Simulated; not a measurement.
Ligand exchange: B(CH3)2(NH2) + C3H9AlS → B(CH3)2(SH) + C3H10AlN

Species: B(CH3)2(NH2), singlet; C3H9AlS `C[CH](C)[AlH][SH]`, singlet; B(CH3)2(SH), singlet; C3H10AlN `C[CH](C)[AlH][NH2]`, singlet. The partners trade NH2 for SH: B–NH2 and Al–SH bonds give way to B–SH and Al–NH2.

Shapes, held fixed at every level: PBE0-D4/def2-TZVP. Flexible molecules stand in one conformer, not always the lowest. Programs: an electronic-structure code. The zero-point and thermal change to 298 K, harmonic and unscaled (PBE0-D4/def2-TZVP), is -3.8 kJ/mol.

```tsv
level	kind	ΔH(298 K) (kJ/mol)	less CCSD(T)/CBS estimate
SPW92/def2-TZVPP	LDA	+66.4	+4.1
r2SCAN-D4/def2-TZVPP	meta-GGA	+61.4	-0.9
B3LYP-D4/def2-TZVPP	global hybrid	+62.1	-0.2
PBE0-D4/def2-TZVPP	global hybrid	+65.5	+3.2
r2SCAN0-D4/def2-TZVPP	global hybrid	+64.2	+1.9
CCSD(T)/def2-SVP	coupled cluster or CI	+66.1	+3.8
CCSD/def2-SVP	coupled cluster or CI	+67.0	+4.7
CCSD(T)/CBS estimate	coupled cluster or CI	+62.3	0.0
```

The highest level, CCSD(T)/CBS estimate, gives ΔH(298 K) = +62.3 kJ/mol; the levels span +61.4 to +67.0. The column of differences is taken from that level and isn't an error. No measured value is set beside it here. The CBS estimate extrapolates MP2 from def2-TZVPP and def2-QZVPP and adds CCSD(T) − MP2 in the triple-zeta set, cores frozen.

Run times: 28 of the runs behind this (inputs of 11 to 15 atoms) took 1.8 s to 4.6 min of wall time each (median 7 s), on 2 to 4 threads of AMD EPYC 7R13 or Arm Neoverse V1 (where recorded), plus one NVIDIA H100 GPU for 6 of the runs. Some hosts and some GPUs were shared with other jobs. The program was a development build.
